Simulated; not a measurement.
C2H3FOSi (`F[SiH]1C=CO1`). The species carries charge 0 and has multiplicity 1.

Cartesian coordinates in Å:
```
F -0.582 1.845 1.343
Si 0.305 0.808 0.539
C -0.201 -0.931 0.371
C -0.319 -0.592 -0.924
O -0.087 0.760 -1.114
H 1.711 1.183 0.778
H -0.297 -1.902 0.825
H -0.531 -1.171 -1.818
```

Problem. What are the harmonic wavenumbers in cm⁻¹ at PBE0-D4/def2-TZVP (finite differences of forces, unscaled)? (Estimate.)

Solution. The program gave: 188, 255, 434, 622, 681, 720, 743, 850, 887, 946, 975, 1051, 1132, 1293, 1561, 2285, 3186, 3301.

Problem. Is this a minimum?

Solution. Yes, all 18 modes are real.

Problem. Give the ideal-gas thermochemistry at 298.15 K and 1 bar (rigid rotor, harmonic oscillator; point group C1, symmetry number 1).

Solution. Zero-point energy 126.3 kJ/mol; H(298) − E = 141.6 kJ/mol; entropy 299.9 J/(mol·K), of which translation 165.0, rotation 106.6, vibration 28.4; G(298) − E = 52.2 kJ/mol.

Wall-clock times of runs on this molecule (8 atoms): PBE0-D4/def2-TZVP relaxation, 43 s; PBE0-D4/def2-TZVP vibrational analysis, 2.5 min. They ran on 2 threads of Arm Neoverse V1. The hosts were shared with other jobs. The program was a development build.
